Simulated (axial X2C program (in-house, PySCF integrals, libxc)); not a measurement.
**Spin–orbit effects down a group: molecules with Li (ions), CCSD(T)**

All values come from calculations with an in-house relativistic program for diatomic molecules, spin-free (one-electron X2C) or two-component (2c: spin–orbit coupling with atomic mean-field Coulomb and Gaunt terms, which also bring small scalar terms), in Dyall basis sets with cores contracted in-house; open shells are unrestricted.

Basis sets: Ba dyall-cv3z, Be dyall-cv3z, Ca dyall-cv3z, Li dyall-cv3z, Mg dyall-cv3z, Ra dyall-cv3z, Sr dyall-cv3z. Frozen shells (counts by l): LiBe⁺ Be 1s, Li 1s, 2 electrons correlated; LiMg⁺ Mg 2s1p, Li 1s, 2 electrons correlated; LiCa⁺ Ca 2s1p, Li 1s, 10 electrons correlated; LiSr⁺ Sr 3s2p1d, Li 1s, 10 electrons correlated; LiBa⁺ Ba 4s3p2d, Li 1s, 10 electrons correlated; LiRa⁺ Ra 5s4p3d1f, Li 1s, 10 electrons correlated. Coupled cluster in natural virtuals with an MP2 remainder. Where the outer core of a metal is frozen, bonds come out longer and ionisation energies lower. Frozen cores can differ along the series, which adds to the trend.

| molecule | spin-free state | Re (Å) | ωe (cm⁻¹) | De (eV) | 2c state | Re 2c (Å) | ωe 2c (cm⁻¹) | De 2c (eV) |
| --- | --- | --- | --- | --- | --- | --- | --- | --- |
| LiBe⁺ | M_S = 0, Λ = 0 | 2.629 | 313.7 | 0.59 | Ω = 0 | 2.629 | 313.7 | 0.59 |
| LiMg⁺ | M_S = 0, Λ = 0 | 2.936 | 261.5 | 0.81 | Ω = 0 | 2.936 | 261.5 | 0.81 |
| LiCa⁺ | M_S = 0, Λ = 0 | 3.292 | 240.4 | 1.19 | Ω = 0 | 3.292 | 240.5 | 1.19 |
| LiSr⁺ | M_S = 0, Λ = 0 | 3.449 | 224.3 | 1.33 | Ω = 0 | 3.449 | 224.4 | 1.33 |
| LiBa⁺ | M_S = 0, Λ = 0 | 3.607 | 216.4 | 1.41 | Ω = 0 | 3.606 | 216.5 | 1.41 |
| LiRa⁺ | M_S = 0, Λ = 0 | 3.688 | 208.2 | 1.35 | Ω = 0 | 3.680 | 208.8 | 1.36 |

(1) Work out the shifts from the spin-free to the two-component result.

Fragments in 2c: Be + Li+, Mg + Li+, Ca + Li+, Sr + Li+, Ba+ + Li, Ra+ + Li. Each entry is the lowest single determinant of a limited PBE0 search at one distance. De goes to single-determinant-based atoms at the same level (for ions the charge split of lowest energy) and is withheld (n/a) where an atom does not fit its ground term or J level. Main or longest-lived isotopes. One determinant is a doubtful description, or other states lie close, for LiBa⁺; these need not be ground states, and all values refer to the states named.

Answers

(1) 

| molecule | 2c state | ΔRe (Å) | Δωe (cm⁻¹) | ΔDe (eV) |
| --- | --- | --- | --- | --- |
| LiBe⁺ | Ω = 0 | 0.000 | 0.0 | 0.00 |
| LiMg⁺ | Ω = 0 | 0.000 | 0.0 | 0.00 |
| LiCa⁺ | Ω = 0 | 0.000 | noise | 0.00 |
| LiSr⁺ | Ω = 0 | 0.000 | noise | 0.00 |
| LiBa⁺ | Ω = 0 | -0.001 | noise | 0.00 |
| LiRa⁺ | Ω = 0 | -0.008 | noise | 0.01 |

Shifts of one unit in the last digit are rounding. Where the truncated virtual spaces of the two runs make Δωe unreliable it is marked noise.

Cost: 12 timed runs behind this (inputs of 2 atoms) needed 0.57 to 29 s of wall time each (median 15 s), on one thread of various AMD EPYC and Arm Neoverse processors (where recorded). Some hosts were shared, so the times are rough.
